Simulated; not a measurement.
Harmonic frequencies (cm⁻¹) at PBE0-D4/def2-TZVP from the program: 76, 151, 186, 208, 240, 351, 532, 636, 724, 749, 771, 829, 895, 913, 1012, 1021, 1047, 1279, 1293, 1443, 1445, 1447, 1671, 2214, 3050, 3128, 3135, 3138, 3140, 3212.

Each molecule was computed in one conformer, which needn't be the lowest.

**Question.** Which molecule is it?
A. `C[C@@H]1C[Si@@H]1F`
B. `C=C[SiH](C)F`
C. `C=CC[SiH2]F`
D. `C/C=C(\F)[SiH3]`

**Answer.** B.

Wall-clock times of runs on species here: PBE0-D4/def2-TZVP vibrational analysis (4 runs), 81 s to 4.6 min each. They ran on 2 to 4 threads of various AMD EPYC, Arm Neoverse and Intel Xeon processors (where recorded), plus one NVIDIA H100 GPU for one of the runs. Some shared hosts and GPUs; development build.
